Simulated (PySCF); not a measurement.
What does the PBE0-D3(BJ)/def2-SVP structure of InChI=1S/C8H12/c1-6-4-7-2-3-8(6)5-7/h4,7-8H,2-3,5H2,1H3/t7-,8-/m0/s1 look like in three dimensions?

```
atom  x, y, z in Å
C1    -2.5928   -0.3808    0.1533
C2    -1.1825   -0.0702   -0.1993
C3    -0.4893   -0.3800   -1.3080
C4     0.9517    0.0228   -1.0804
C5     1.5202   -0.9722   -0.0279
C6     0.7223   -0.6098    1.2494
C7    -0.1905    0.5538    0.7688
C8     0.7509    1.2708   -0.2079
H9    -3.1145   -0.8909   -0.6691
H10   -3.1535    0.5357    0.4031
H11   -2.6431   -1.0297    1.0447
H12   -0.8571   -0.9408   -2.1703
H13    1.5729    0.1331   -1.9796
H14    1.3824   -2.0173   -0.3400
H15    2.6004   -0.8107    0.1142
H16    0.1351   -1.4516    1.6454
H17    1.3888   -0.2685    2.0566
H18   -0.6298    1.1510    1.5805
H19    0.2597    2.0935   -0.7478
H20    1.6794    1.6351    0.2621
```

Orientation and origin are arbitrary. Atoms count from 1 in this order. The 5-membered ring C2–C3–C4–C8–C7 has internal angles of 93.6° to 107.8° (sum 509°, against 540° for a flat polygon); it is puckered, 0.25 Å rms from its mean plane, widest ring torsion 51°. The 5-membered ring C4–C5–C6–C7–C8 has internal angles of 93.6° to 102.9°; it is puckered, 0.28 Å rms from its mean plane, widest ring torsion 58°. The 9 C–C bonds span 1.344 Å (C2=C3, drawn double) to 1.556 Å (C4–C5, drawn single), a spread of 0.212 Å.

Bonds between heavy atoms (Å): C1–C2 1.487, C2=C3 1.344, C3–C4 1.513, C4–C5 1.556, C5–C6 1.549, C6–C7 1.555, C7–C8 1.534, C2–C7 1.520, C4–C8 1.536.

Computed with PBE0-D3(BJ)/def2-SVP geometry optimisation, gas phase in PySCF 2.14.0.

Point group: C1 (no symmetry element, even within 0.4 Å). No PBE0-D3(BJ)/def2-SVP frequencies stand behind this structure, so it isn't proved a minimum.

Cost: the PBE0-D3(BJ)/def2-SVP geometry optimisation behind this (20 atoms in its input) took 85 s (wall time) on one thread (processor not recorded).
